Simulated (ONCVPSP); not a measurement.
Plane-wave convergence, ONCV potential for cerium

ONCVPSP 4.0.1 input, shortened (lines: element, Z, core and valence counts, functional; n l f; lmax; l rc ep ncon nbas qcut; lloc lpopt rc5 dvloc0; l nproj debl; icmod fcfact rcfact), PBE, scalar-relativistic:

```
  Ce 58.00    9    5        4      upf
    1    0    2.00
    2    0    2.00
    2    1    6.00
    3    0    2.00
    3    1    6.00
    3    2   10.00
    4    0    2.00
    4    1    6.00
    4    2   10.00
    4    3    1.00
    5    0    2.00
    5    1    6.00
    5    2    1.00
    6    0    2.00
    3
    0    2.25    0.00    4    8    5.90
    1    1.70    0.00    4    8    5.80
    2    4.00    0.00    3    7    3.80
    3    0.85    0.00    3    7   14.40
    4    4    0.75    3.00
    0    2    3.70
    1    1    2.70
    2    3    1.10
    3    1    0.80
    0    0.00    0.00
```

Task: For each optimised wave give the share of its norm inside rc, the residual kinetic energy above qcut (Ha) and the cutoffs (Ha) for errors of 10, 1, 0.1 and 0.01 mHa per electron.

Result:

| wave | norm inside rc | residual KE | 10 mHa | 1 mHa | 0.1 mHa | 0.01 mHa |
| --- | --- | --- | --- | --- | --- | --- |
| 5s | 0.918 | 4.1e-07 | 8.7 | 11.4 | 13.6 | 15.3 |
| 6s | 0.052 | 4.0e-07 | 6.7 | 10.3 | 12.9 | 15.0 |
| 5p | 0.507 | 2.1e-04 | 10.6 | 14.5 | 22.8 | 63.2 |
| 5d | 0.817 | 2.2e-07 | 3.5 | 4.6 | 5.5 | 6.3 |
| d projector 2 | 0.237 | 5.8e-06 | 4.2 | 5.3 | 6.4 | 7.5 |
| d projector 3 | 0.206 | 2.4e-04 | 5.3 | 6.7 | 7.9 | 16.7 |
| 4f | 0.419 | 3.0e-03 | 94.1 | 196.5 | 415.3 | not reached |

The occupied waves need 197 Ha and 415 Ha for 1 and 0.1 mHa. Note: ghosts flagged at negative energy: s at -332.2 eV, p at -149.8 eV, d at -5.0 eV; no localised positive-energy state flagged. A true bound ghost makes a file unfit for plane-wave use. 3 of 4 tests not solved or not reliable.

Time and hardware: the ONCVPSP run behind this took 4.6 s on one thread (processor not recorded).
